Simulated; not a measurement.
Exchange energies: the exact (Fock) value of the Kohn-Sham orbitals and density-functional approximations, as 100 (|E| - |E exact|)/|E exact|, negative where the magnitude is too small. Species: Hg [Hg]; Ar [Ar]; Pd [Kr] 4d10; S+ [Ne] 3s2 3p3; Ac+ [Rn] 7s2. Method: non-relativistic Kohn-Sham, r2SCAN, spin-polarised, spherical densities, point nucleus; meta-GGA in the generalised Kohn-Sham scheme; computed with a radial shooting solver on a logarithmic mesh with Libxc functionals. Every spin shell is full or empty, so the densities are truly spherical. Functionals are evaluated on that one density, not self-consistently.

functional             Hg        Ar        Pd        S+       Ac+
exact (hartree)  -345.132  -30.1723  -139.033  -24.7809  -408.210
LDA                 -3.79     -7.64     -4.98     -8.00     -3.68
PBE                 -0.33     -0.58     -0.38     -0.58     -0.38
PBEsol              -1.78     -3.41     -2.29     -3.53     -1.77
OPTX                +1.91     +0.06     +1.19     +0.03     +1.96
TPSS                -0.41     +0.15     -0.20     +0.19     -0.50
revTPSS             -0.89     -0.54     -0.86     -0.49     -0.94
SCAN                +0.07     +0.30     +0.22     +0.27     0.00
Tao-Mo              -0.82     -0.22     -0.74     -0.15     -0.87
MVS                 +0.10     -0.16     +0.11     -0.21     +0.02

Time and hardware: 5 timed runs behind this took 0.14 to 0.35 s of wall time each (median 0.22 s), on one thread (processor not recorded).
